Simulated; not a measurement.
Values are calculated unless marked as measured or tabulated.
Cs, 55 electrons, occupied as [Xe] 6s1.

Code: a radial shooting solver on a logarithmic mesh with Libxc functionals. Model: scalar-relativistic Kohn-Sham, PBE, spin-polarised, spherical densities, finite nucleus; open shells are filled with parallel spins first (spin-orbit coupling, left out, can overturn this in heavy ions); Fermi nuclear charge, rms radius 4.8041 fm.

Energy parts (eV):
total: -211885.23
kinetic: 223227.60
electron-nucleus: -512734.66
Hartree: 82846.19
exchange-correlation: -5224.36

Orbitals (lengths in bohr, moments of r in powers of bohr; <r^-3> diverges for s and p1/2; r(90%) holds 90 % of the orbital's charge):
orbital  occ.  eigenvalue (eV)  r(90%)      <r^4>  <r^-3>
1s up       1        -35796.73  0.0470  2.246e-06       -
1s down     1        -35796.72  0.0470  2.246e-06       -
2s up       1        -5615.148   0.173  0.0003778       -
2s down     1        -5615.146   0.173  0.0003778       -
2p up       3        -5037.258   0.160  0.0002743    6587
2p down     3        -5037.256   0.160  0.0002743    6587
3s up       1        -1167.324   0.439    0.01584       -
3s down     1        -1167.321   0.439    0.01584       -
3p up       3        -981.3298   0.445    0.01659    1283
3p down     3        -981.3264   0.445    0.01659    1283
3d up       5        -708.2872   0.429    0.01417   176.6
3d down     5        -708.2841   0.429    0.01417   176.6
4s up       1        -220.2298   0.999     0.4341       -
4s down     1        -220.2229   0.999     0.4340       -
4p up       3        -160.7678    1.08     0.5839   262.3
4p down     3        -160.7599    1.08     0.5839   262.3
4d up       5         -74.2068    1.27      1.110   28.46
4d down     5         -74.1953    1.27      1.109   28.47
5s up       1         -26.7027    2.52      17.71       -
5s down     1         -26.6600    2.52      17.54       -
5p up       3         -13.5134    3.10      40.58   30.78
5p down     3         -13.4270    3.08      39.35   31.05
6s up       1          -2.2675    8.33       2056       -
6p up       0          -0.8680    11.9       8322   1.437
5d up       0          -0.5192    10.4       5125  0.4644

The highest occupied level is 6s up at -2.267 eV. The spin density at the nucleus is 7.602 e/bohr^3 (1s 0.034, 2s 0.009, 3s -0.001, 4s -0.004, 5s -0.213, 6s 7.777). For comparison, the ionisation energy in NIST's Atomic Spectra Database is 3.894 eV (measured). In exact Kohn-Sham theory the highest level is minus the ionisation energy, but local and semilocal functionals leave it too shallow, through self-interaction and a potential that decays too fast; potentials with the right tail come closer. The electron density at the nucleus is 3.065e+05 e/bohr^3 (large components only). Summed over all electrons, <r^2> = 87.40 bohr^2, which gives a Langevin (diamagnetic) susceptibility term of -69.2 x 10^-6 cm^3/mol.

Time and hardware: the calculation behind this took 0.3 s (wall time) on one thread (processor not recorded).
